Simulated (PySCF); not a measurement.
C6H10FS (doublet state).
Geometry (GFN2-xTB, Å), atoms numbered from 1 in this order:
```xyz
18
C6H10FS angstrom
F      3.1180   -0.7970    0.3303
C      2.3981    0.2956    0.6541
C      1.4045    0.7649   -0.3202
C      0.1451   -0.1404   -0.3849
C     -0.6560   -0.1395    0.9154
C     -1.9436   -0.8910    0.6258
S     -2.4427   -0.4102   -1.0700
C     -0.8188    0.3366   -1.4611
H      2.3695    0.4804    1.7130
H      1.8530    0.7740   -1.3176
H      1.1000    1.7788   -0.0557
H      0.4631   -1.1633   -0.6100
H     -0.1079   -0.6151    1.7287
H     -0.8809    0.8905    1.2013
H     -1.7925   -1.9708    0.6336
H     -2.7519   -0.6344    1.3069
H     -0.5305    0.0262   -2.4631
H     -0.9354    1.4212   -1.4380
```

The hyperfine couplings belong to this conformer and change with its torsions.

As a line formula: `F[CH]C[C@H]1CCSC1` [radical].

Theory: PySCF, UKS B3LYP, pcH-1 on C F H S, non-relativistic, mean-field spin-orbit, GIAO. One conformer (not necessarily the lowest) at the GFN2-xTB geometry, without solvent, vibrations or thermal averaging. A GFN2-xTB geometry isn't a minimum of the functional, and hyperfine couplings can be far from their values at a DFT geometry.

**Question.** Count the α and β electrons and give S(S+1).

**Answer.** Nα = 36, Nβ = 35 (71 in all), and S(S+1) = 0.75 for S = 1/2.

Mulliken spin populations, one withheld:

| atom | bound to | population |
| --- | --- | --- |
| F1 | C2 | +0.0682 |
| C2 | F1, C3, H9 | ? |
| C3 | C2, C4, H10, H11 | -0.0675 |
| C4 | C3, C5, C8, H12 | +0.0549 |
| C5 | C4, C6, H13, H14 | +0.0025 |
| C6 | C5, S7, H15, H16 | -0.0004 |
| S7 | C6, C8 | +0.0060 |
| C8 | S7, C4, H17, H18 | +0.0032 |
| H9 | C2 | -0.0414 |
| H10 | C3 | +0.0213 |
| H11 | C3 | +0.0055 |
| H12 | C4 | -0.0055 |
| H13 | C5 | +0.0008 |
| H14 | C5 | +0.0014 |
| H15 | C6 | +0.0004 |
| H16 | C6 | +0.0001 |
| H17 | C8 | -0.0002 |
| H18 | C8 | +0.0005 |

**Question.** Fill in the missing population.

**Answer.** The populations add up to Nα − Nβ = 1, and the others sum to 0.0498, so C2 holds +0.950.

**Question.** How is the spin shared among the elements?

**Answer.** Carbon +0.94, fluorine +0.07, sulfur +0.01, hydrogen -0.02. The positive populations sum to 1.11, the negative ones to -0.11.

**Question.** The run gives ⟨S²⟩ = 0.7536. What does that say of the overlap of α and β orbitals, and of the weight of higher spin?

**Answer.** For a single determinant ⟨S²⟩ = S(S+1) + Nβ − Σ|⟨iα|jβ⟩|², so the squared overlaps of occupied orbitals sum to 35 − 0.0036 = 34.9964. If the quartet state (S + 1) were the only admixture, its weight would be 0.0036/(2S + 2) = 0.12 %. For Kohn–Sham this describes the determinant of the orbitals, not the true wave function.

**Question.** What Fermi-contact NMR shifts do the couplings of C3, C6, C8, H9, H10, H11, H12 imply at 350 K (Curie law, g = gₑ)?

**Answer.** δ = a_FC·h·gₑ μB S(S+1)/(3 g_N μN kT), with k/h = 20836.6 MHz/K:

```csv
nuclei,isotope,a_FC (MHz),g_N,contact shift (ppm)
C3,13C,-26.18,1.4048,-2349
C6,13C,0.81,1.4048,+72
C8,13C,2.06,1.4048,+185
H9,1H,-54.06,5.5857,-1220
H10,1H,49.12,5.5857,+1108
H11,1H,15.58,5.5857,+352
H12,1H,-4.89,5.5857,-110
```

The sign follows the spin density at the nucleus: positive density means a positive shift.

The spin density at the nucleus, in bohr⁻³, is negative for C3 (-0.0233), H9 (-0.0121) and H12 (-0.0011), for instance. A restricted open-shell determinant has no negative spin density anywhere; here it arises because α and β orbitals differ (spin polarisation).

The run took 3.0 min (grids of density and orbitals included) on one thread, Arm Neoverse N1 (aarch64), on a shared host, and the process peaked at 0.97 GiB of memory.
